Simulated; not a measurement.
Po42+, configuration [Kr] 4d6 (the NIST ground configuration). Calculated with a radial shooting solver on a logarithmic mesh with Libxc functionals: scalar-relativistic Kohn-Sham, PBE, spin-polarised, spherical densities, point nucleus; open shells are filled with parallel spins first (spin-orbit coupling, left out, can overturn this in heavy ions).

X-ray form factor f0, the Fourier transform of the density (f0(0) = 42):

sin(theta)/lambda (1/angstrom)  f0 (electrons)
0.05                                    41.953
0.1                                     41.811
0.15                                    41.578
0.2                                     41.254
0.25                                    40.844
0.3                                     40.352
0.4                                     39.145
0.5                                     37.681
0.6                                     36.019
0.8                                     32.344
1                                       28.581
1.25                                    24.295
1.5                                     20.803
2                                       16.147

The run behind this needed 0.2 s on one thread (processor not recorded).
